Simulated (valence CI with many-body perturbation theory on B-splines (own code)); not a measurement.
**Questions on Sg LVIII**

Method: valence CI with perturbative core correlation (CI+MBPT): three valence electrons over a frozen Dirac-Fock core [Kr] 4d10, radial functions for each j: 7 s, 7 p, 7 d, 7 f, 4 g, 2 h, with the one-electron correlation potential Σ1, the two-electron term Σ2, the three-electron term Σ3, Breit, model QED; selected CI, second order for the rest, scaled by the run's own slope (own B-spline code, finite nucleus).

No measured spectrum was set against this ion. As an estimate, large intervals hold to a few tenths of a per cent, small ones and those within an open d or f shell to about a per cent. The list stops below the first excitations out of the core. The start configuration was taken from a lighter ion of the sequence.

Levels are named by their leading jj configuration (3d3/2^4 stands for four electrons in 3d with j = 3/2), which in mixed levels can hold well under half, so a name can repeat and another be missing.

Rates and lifetimes use the calculated energies. Strong lines usually hold to 10 to 20 %, long lifetimes can be off by a factor of two.

(1) What is the ground level?

(2) What is the ionisation energy?

(3) How well does LS coupling describe the low levels?

(4) Name the longest-lived excited levels whose lifetime is computed, and their main decay.

Results:

(1) (4f5/2^3) J=9/2, composition 56 % 4f3 4I° + 35 % 4f3 2H° + 7 % 4f3 2G°, g = 0.817.

(2) 3456.8 eV.

(3) Among the lowest 20 levels the leading LS term, summed over configurations, holds 50 % on average. For single configurations the figures are 50 % in LS and 97 % in jj coupling. Terms mix most in the J = 3/2 level at 318490 cm⁻¹, where the leading one holds 35 %.

(4) (4f5/2^3) J=5/2 at 123810 cm⁻¹ lives 22.1 ms, mostly by M1 to (4f5/2^3) J=3/2. The lifetime of (4f5/2^3) J=3/2 is too uncertain to give, and may be longer.

Cost: the run behind this took 51 s (wall time) on one thread of Intel Xeon at 2.3 GHz. The host was shared with other jobs.
